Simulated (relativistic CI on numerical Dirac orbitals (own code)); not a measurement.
Electric-dipole lines of Sg²⁴⁺

Method of calculation: Dirac-Coulomb-Breit CI, KLI orbitals optimised for each configuration, model QED (radiative potential, 1s self-energy scaled to tabulated hydrogen-like ionisation energies), unscaled Slater integrals (own radial code, finite nucleus).

Configurations in the expansion (outside the closed core [Xe] 4f14): 5d¹⁰5f²6s², 5d¹⁰5f³6s, 5d¹⁰5f²6s6p, 5d¹⁰5f6s²6p, 5d¹⁰5f²6s6d, 5d¹⁰5f6s²5g, 5d¹⁰5f6s6p², 5d⁹5f³6s², 5d¹⁰5f³6d, 5d¹⁰5f²6s6f, 5d¹⁰6s²6p², 5d¹⁰6s6p³, 5d¹⁰6s6p²6d, 5d¹⁰6s²6d², 5d¹⁰6s6p6d², 5d¹⁰6s6d³. Double excitations out of closed p, d and f shells are left out; levels of such configurations are missing from the list, as are those of other unlisted configurations, and high levels can miss mixing partners.

| λ vac (nm) | Lower | Upper | A (s⁻¹) | E lower (cm⁻¹) | E upper (cm⁻¹) |
| --- | --- | --- | --- | --- | --- |
| 12.580 | 5d¹⁰5f²6s² ³H4 [1] | 5d¹⁰5f²6s6p ³G°3 [198] | 7.87e+10 | 0 | 794881 |
| 12.771 | 5d¹⁰5f²6s² ³H4 [1] | 5d¹⁰5f²6s6p ³H°4 [187] | 2.95e+10 | 0 | 783053 |
| 12.810 | 5d¹⁰5f²6s² ³F2 [2] | 5d¹⁰5f²6s6p ³D°1 [199] | 4.02e+10 | 14569 | 795207 |
| 12.815 | 5d¹⁰5f²6s² ³F2 [2] | 5d¹⁰5f²6s6p ³G°3 [198] | 7.01e+10 | 14569 | 794881 |
| 12.846 | 5d¹⁰5f²6s² ³H4 [1] | 5d¹⁰5f²6s6p ³G°3 [185] | 5.87e+10 | 0 | 778422 |
| 12.918 | 5d¹⁰5f²6s² ³F2 [2] | 5d¹⁰5f²6s6p ³F°2 [193] | 1.82e+11 | 14569 | 788665 |
| 12.981 | 5d¹⁰5f²6s² ³H4 [1] | 5d¹⁰5f²6s6p ³I°5 [178] | 2.23e+11 | 0 | 770328 |
| 12.989 | 5d¹⁰5f²6s² ³F2 [2] | 5d¹⁰5f²6s6p ³G°3 [190] | 9.61e+10 | 14569 | 784473 |
| 13.006 | 5d¹⁰5f²6s² ³F2 [2] | 5d¹⁰5f²6s6p ³D°1 [188] | 9.43e+10 | 14569 | 783438 |
| 13.040 | 5d¹⁰5f²6s² ³H4 [1] | 5d¹⁰5f²6s6p ³H°4 [177] | 4.68e+10 | 0 | 766868 |
| 13.092 | 5d¹⁰5f²6s² ³F2 [2] | 5d¹⁰5f²6s6p ³G°3 [185] | 1.48e+10 | 14569 | 778422 |
| 13.111 | 5d¹⁰5f²6s² ³H4 [1] | 5d¹⁰5f²6s6p ³G°3 [174] | 9.65e+10 | 0 | 762720 |
| 13.158 | 5d¹⁰5f²6s² ³F2 [2] | 5d¹⁰5f²6s6p ⁵S°2 [183] | 3.36e+10 | 14569 | 774546 |
| 13.168 | 5d¹⁰5f²6s² ³H4 [1] | 5d¹⁰5f²6s6p ³H°4 [170] | 1.22e+11 | 0 | 759423 |
| 13.283 | 5d¹⁰5f²6s² ³H5 [5] | 5d¹⁰5f²6s6p ³H°5 [196] | 4.70e+10 | 41090 | 793911 |
| 13.311 | 5d¹⁰5f²6s² ³F2 [2] | 5d¹⁰5f²6s6p ³D°1 [175] | 9.37e+10 | 14569 | 765817 |
| 13.366 | 5d¹⁰5f²6s² ³F2 [2] | 5d¹⁰5f²6s6p ³G°3 [174] | 4.16e+10 | 14569 | 762720 |
| 13.426 | 5d¹⁰5f²6s² ¹G4 [6] | 5d¹⁰5f²6s6p ³H°5 [196] | 1.22e+10 | 49098 | 793911 |
| 13.462 | 5d¹⁰5f²6s² ³F3 [7] | 5d¹⁰5f²6s6p ⁵D°4 [195] | 1.40e+10 | 49822 | 792649 |
| 13.505 | 5d¹⁰5f²6s² ³H4 [1] | 5d¹⁰5f²6s6p ³F°4 [165] | 2.82e+10 | 0 | 740446 |

Terms are leading LS components. Brackets give the number of a level in order of energy, since labels repeat. The list gives strong lines, with weight on those to low levels, without lines whose two gauges differ by over a factor of 2.5, among the lowest 200 of 1801 levels, so that lines to higher ones, which can be the strongest, are missing. Levels whose partners in the same complex of configurations lie outside the list can be far off, and so can their lines. Rates are taken at the computed energies, electric ones in the length gauge.

At this charge transitions that keep the count of f electrons are usually good to a few per cent. Terms inside the open d or f shell come out 10 to 20 % too wide with unscaled integrals. Levels that differ in their count of f electrons can be misplaced by several ten thousand cm⁻¹, since the correlation energy of f electrons is missing or only estimated; rates across such gaps can be off by orders of magnitude.

LS names give the leading component of a level, which can be under half, so a name can repeat, a term be missing and a line seem to break the LS rules.

Time and hardware: the calculation behind this took 2.3 s of wall time on one thread of Arm Neoverse V2. The host was shared with other jobs, which can slow a run.
